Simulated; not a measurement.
The numbers below are computed, except where a source is named.
All-electron atom: U53+ in [Kr] 4d3. Code: a radial shooting solver on a logarithmic mesh with Libxc functionals. Model: scalar-relativistic Kohn-Sham, SCAN, spin-polarised, spherical densities, finite nucleus; open shells are filled with parallel spins first (spin-orbit coupling, left out, can overturn this in heavy ions); meta-GGA in the generalised Kohn-Sham scheme; Fermi nuclear charge, rms radius 5.8571 fm.

Unscreened Slater integrals over Kohn-Sham orbitals (hartree). They are taken over the spin-up orbitals.

| integral | value |
|---|---|
| F0(4d,4d) | 2.9295 |
| F2(4d,4d) | 1.4891 |
| F4(4d,4d) | 1.0167 |
| F0(4d,4p) | 2.9128 |
| F2(4d,4p) | 1.4860 |
| G1(4d,4p) | 1.8375 |
| G3(4d,4p) | 1.1819 |
| F0(4d,4s) | 2.9786 |
| G2(4d,4s) | 1.4824 |
| F0(4d,3d) | 3.7384 |
| F2(4d,3d) | 1.1347 |
| F4(4d,3d) | 0.57582 |
| G0(4d,3d) | 0.35655 |
| G2(4d,3d) | 0.46164 |
| G4(4d,3d) | 0.36604 |
| F0(4p,4p) | 2.9057 |
| F2(4p,4p) | 1.5074 |
| F0(4p,4s) | 2.9688 |
| G1(4p,4s) | 1.9878 |
| F0(4p,3d) | 3.6747 |
| F2(4p,3d) | 1.0731 |
| G1(4p,3d) | 0.34544 |
| G3(4p,3d) | 0.35178 |
| F0(4s,4s) | 3.0395 |
| F0(4s,3d) | 3.7943 |
| G2(4s,3d) | 0.37181 |
| F0(3d,3d) | 6.6669 |
| F2(3d,3d) | 3.4179 |
| F4(3d,3d) | 2.2041 |

Derived for the open shells (J is the average intra-shell exchange parameter used in DFT+U). 4d: Racah B = F2/49 - 5 F4/441 = 0.01886 hartree, C = 35 F4/441 = 0.08069 hartree, C/B = 4.28, F4/F2 = 0.683, J = (F2 + F4)/14 = 0.1790 hartree.

Run time: the run behind this took 0.25 s on one thread (processor not recorded).
